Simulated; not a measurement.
Results of a calculation; reference values are marked as such.
Task: Excited configurations of Hs: one electron is placed in a higher orbital outside [Rn] 5f14 6d5 7s2. The ground configuration is [Rn] 5f14 6d6 7s2. Level of theory: Dirac Kohn-Sham, PBEsol, spin-unpolarised, spherical densities, finite nucleus; open shells fill j = l - 1/2 first; Fermi nuclear charge, rms radius 5.97 fm (estimated from 0.836 A^(1/3) + 0.57 fm) (a radial shooting solver on a logarithmic mesh with Libxc functionals). Excitation = E - E(ground); binding = E(ion) - E, where the ion is the core of charge +1; n* = 1/sqrt(2 binding) in atomic units, and the quantum defect is n - n*.

outer orbital  excitation (eV)  binding (eV)     n*  quantum defect  eigenvalue (eV)  <r> (bohr)
7p1/2                    2.277         6.168  1.485           5.515           -3.204       3.551
7d3/2                    6.886         1.559  2.954           4.046           -0.712       10.49
7f5/2                    7.819         0.626  4.661           2.339           -0.360       29.33

Estimate the row for 6f5/2.

Result: excitation (eV) 7.540; binding (eV) 0.905; n* 3.878; quantum defect 2.122; eigenvalue (eV) -0.427; <r> (bohr) 17.35. The Delta-SCF ionisation energy is 8.445 eV (NIST Atomic Spectra Database: 7.6 eV, semi-empirical). Self-interaction in the functional shifts the binding energies and quantum defects, so they are the method's values and not measured ones. Spin polarisation and multiplet splitting are left out, so open shells lie too high by an amount that depends on their filling.

Beside tabulated values, note that spin-unpolarised runs miss the spin-polarisation part of the exchange energy of open shells.

Timing: 6 timed runs behind this needed 0.21 to 0.29 s of wall time each (median 0.25 s), on one thread (processor not recorded).
